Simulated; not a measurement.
Reactions of Cl3GeHO, SMILES `[OH][Ge]([Cl])([Cl])[Cl]`.

Computed with an electronic-structure code on PBE0-D4/def2-TZVP structures; ΔE is electronic, products minus reactants. CCSD(T)/CBS adds triple-zeta CCSD(T) − MP2 to the extrapolated MP2 energy (def2 sets, frozen cores). This one scheme is used for every species. DFT in def2-TZVPP. Elements past krypton have def2 core potentials. For Ga, Ge, Sb outer-core shells are correlated without core-valence functions, which leaves a few kJ/mol of doubt a bond. Scalar relativity is left out up to krypton. Each species was taken in one conformer, which may not be the lowest.

```tsv
reaction	CCSD/CBS(def2) (eV)	PBE0-D4 (eV)	ωB97M-V (eV)	CCSD(T)/CBS(def2) (eV)
`[OH][Ge]([Cl])([Cl])[Cl]` + `[CH3][Zn][CH2]F` → `[OH][Ge]([F])([Cl])[Cl]` + `[CH3][Zn][CH2]Cl`	-0.42	-0.33	-0.36	-0.43
`[OH][Ge]([Cl])([Cl])[Cl]` + `F[C](F)(F)[GeH3]` → `F[C](F)(F)[Ge]([Cl])([Cl])[Cl]` + `[OH][GeH3]`	0.33	0.27	0.29	0.32
`[OH][Ge]([Cl])([Cl])[Cl]` + `NB(O)CO` → `[OH][Ge]([OH])([Cl])[Cl]` + `NB(Cl)CO`	0.44	0.47	0.45	0.42
`[OH][Ge]([Cl])([Cl])[Cl]` + `C[O][Sb]([F])[F]` → `C[O][Ge]([OH])([Cl])[Cl]` + `[F][Sb]([F])[Cl]`	-0.08	-0.09	-0.06	-0.08
`[OH][Ge]([Cl])([Cl])[Cl]` + `FC([SiH3])[SiH2][SiH3]` → `[SiH3][Ge]([Cl])([Cl])[Cl]` + `OC(F)[SiH2][SiH3]`	0.48	0.35	0.46	0.48
`[OH][Ge]([Cl])([Cl])[Cl]` + `C[Si](C)(N)O` → `[NH2][Ge]([Cl])([Cl])[Cl]` + `C[Si](C)(O)O`	-0.34	-0.31	-0.32	-0.33
`[OH][Ge]([Cl])([Cl])[Cl]` + `C[CH2][Al]([NH2])[F]` → `[F][Ge]([Cl])([Cl])[Cl]` + `C[CH2][Al]([NH2])[OH]`	0.40	0.37	0.36	0.40
`[OH][Ge]([Cl])([Cl])[Cl]` + `O=C=N[SiH3]` → `[OH][GeH]([Cl])[Cl]` + `O=C=N[SiH2]Cl`	-0.42	-0.39	-0.41	-0.42
`[OH][Ge]([Cl])([Cl])[Cl]` + `[OH][Ga]([F])[SH]` → `[SH][Ge]([Cl])([Cl])[Cl]` + `[OH][Ga]([OH])[F]`	0.28	0.27	0.29	0.27
`[OH][Ge]([Cl])([Cl])[Cl]` + `FC(F)F` → `F[C](F)(F)[Ge]([Cl])([Cl])[Cl]` + H₂O	0.93	0.84	0.87	0.90
```

Largest T1 diagnostic: 0.016, for `O=C=N[SiH3]`.

Wall times of runs on species here (3 to 14 atoms): PBE0-D4/def2-TZVPP single point (30 runs), 0.2 to 13 s each on 2 to 4 threads, plus one NVIDIA H100 GPU for 4 of the runs; PBE0-D4/def2-TZVP vibrational analysis (22 runs), 0.8 s to 3 min each on 2 to 4 threads, plus one NVIDIA H100 GPU for one of the runs. They ran on various AMD EPYC, Arm Neoverse and Intel Xeon processors (where recorded). Some hosts and some GPUs were shared, so the times are rough. The program was a development build.
